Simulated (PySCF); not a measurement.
# Heavy-atom effects in SMILES B(C[Te]C)(O)O, C2H7BO2Te

Atoms are numbered as in `[CH3:1][Te:2][CH2:3][B:4]([OH:5])[OH:6]`. Each H is labelled by its parent atom.

Calculated values (PySCF integrals, density fitting): GIAO shieldings, PBE0/pcJ-1 (dyall-v2z on Te), isolated molecule, Gaussian nuclear model, structure from PBE0-D3(BJ)/def2-SVP.

Equivalent atoms are averaged.

Isotropic shieldings, Schrödinger Hamiltonian:
```json
{"atoms": "Te2", "σ (ppm)": "2881"}
{"atoms": "O5/O6", "σ (ppm)": "210.9"}
{"atoms": "C1", "σ (ppm)": "184.5"}
{"atoms": "C3", "σ (ppm)": "181.5"}
{"atoms": "B4", "σ (ppm)": "71.6"}
{"atoms": "H(C1)", "σ (ppm)": "30.22"}
{"atoms": "H(C3)", "σ (ppm)": "29.98"}
{"atoms": "H(O5)/H(O6)", "σ (ppm)": "28.34"}
```

Q: Give the shieldings of the two-component calculation and the changes.

A: 
```
      atoms  place against the nearest atom past Zn  scalar change  spin change  σ, full (ppm)
        Te2                                  itself           -102        +1140           3920
      O5/O6                            3 bonds away           +0.4         +3.5          214.8
         C1                                  bonded           -3.4        +27.8          208.9
         C3                                  bonded           -3.4        +25.2          203.3
         B4                            2 bonds away           -0.1         +0.3           71.8
      H(C1)                            2 bonds away          -0.07        -0.61          29.55
      H(C3)                            2 bonds away          -0.08        -0.71          29.19
H(O5)/H(O6)                            4 bonds away          +0.01        +0.07          28.42
```

Scalar change: spin-free X2C less non-relativistic. Spin change: spin–orbit X2C less spin-free X2C; at a heavy nucleus it also holds the spin-dependent field terms, which shield all compounds of the element alike (a few ppm at F already). Among H and C the largest spin change is at C1 (bonded): shielded by 27.8 ppm, so its chemical shift falls against a spin-free estimate.

Q: How much does spin–orbit coupling lower the total energy, and what happens to the HOMO–LUMO gap?

A: With screened-nuclear spin–orbit coupling the energy falls by 29.6 eV, nearly all of it in the cores of the heavy atoms; the gap stays at 5.30 eV.

Time and hardware: 3 timed runs behind this (PBE0/pcJ-1 Te:dyall-v2z NMR shielding; inputs of 13 atoms) took 2 to 7 min of wall time each, on one thread of Arm Neoverse V1. The hosts were shared, so the times are rough.
